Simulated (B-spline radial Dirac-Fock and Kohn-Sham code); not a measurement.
## X-ray scattering factor of At⁸¹⁺

System: astatine as At⁸¹⁺, [He] 2s2.

The run's input, task.json:

```json
{"items": [{
  "Z": 85,
  "q": 81,
  "cfg": [[1, 0, 2], [2, 0, 2]],
  "A": 210,
  "rrms": 5.5391,
  "do": ["scatter"],
  "s": [0.0, 0.05, 0.1, 0.15, 0.2, 0.25, 0.3, 0.35, 0.4, 0.45, 0.5, 0.6, 0.7, 0.8, 0.9, 1.0, 1.1, 1.2, 1.4, 1.6, 1.8, 2.0, 2.5, 3.0, 3.5, 4.0, 5.0, 6.0],
  "pz": [0, 0.1, 0.2, 0.3, 0.4, 0.5, 0.6, 0.8, 1.0, 1.2, 1.4, 1.6, 1.8, 2.0, 2.5, 3.0, 4.0, 5.0, 7.0, 10.0, 15.0, 20.0, 30.0, 40.0, 60.0, 100.0],
  "hv_scatter": [1000, 2000, 5000, 8047.8, 17479.3, 30000, 500000, 1000000]
}]}
```

Command: `python xray_run.py task.json out`

The computed values come from a radial finite-basis atomic code: Dirac-Fock densities. f₀ is the Fourier transform of the spherical electron density, S the Waller-Hartree incoherent function, and s = sin θ/λ. The electron scattering factor follows from the Mott-Bethe formula f_e = 0.023934 Å⁻¹·(Z − f₀)/s².

| s (Å⁻¹) | f₀ | S | f_e (Å) |
| --- | --- | --- | --- |
| 0 | 4.000 | 0.000 | – |
| 0.05 | 4.000 | 0.000 | 775.463 |
| 0.1 | 3.999 | 0.001 | 193.867 |
| 0.15 | 3.998 | 0.003 | 86.164 |
| 0.2 | 3.997 | 0.006 | 48.468 |
| 0.25 | 3.996 | 0.009 | 31.020 |
| 0.3 | 3.994 | 0.013 | 21.542 |
| 0.35 | 3.991 | 0.017 | 15.827 |
| 0.4 | 3.989 | 0.023 | 12.118 |
| 0.45 | 3.986 | 0.028 | 9.575 |
| 0.5 | 3.982 | 0.035 | 7.756 |
| 0.6 | 3.975 | 0.050 | 5.387 |
| 0.7 | 3.966 | 0.068 | 3.958 |
| 0.8 | 3.955 | 0.089 | 3.031 |
| 0.9 | 3.943 | 0.112 | 2.395 |
| 1 | 3.930 | 0.137 | 1.940 |
| 1.1 | 3.916 | 0.165 | 1.604 |
| 1.2 | 3.900 | 0.195 | 1.348 |
| 1.4 | 3.866 | 0.261 | 0.991 |
| 1.6 | 3.826 | 0.334 | 0.759 |
| 1.8 | 3.782 | 0.415 | 0.600 |
| 2 | 3.734 | 0.500 | 0.486 |
| 2.5 | 3.599 | 0.731 | 0.312 |
| 3 | 3.446 | 0.973 | 0.217 |
| 3.5 | 3.282 | 1.212 | 0.160 |
| 4 | 3.111 | 1.437 | 0.122 |
| 5 | 2.771 | 1.816 | 0.079 |
| 6 | 2.458 | 2.093 | 0.055 |

f₀ starts at the number of electrons, 4. The sum of ⟨r²⟩ over the electrons is 0.009600 bohr². For an ion f_e diverges as s goes to zero, because of the net charge.
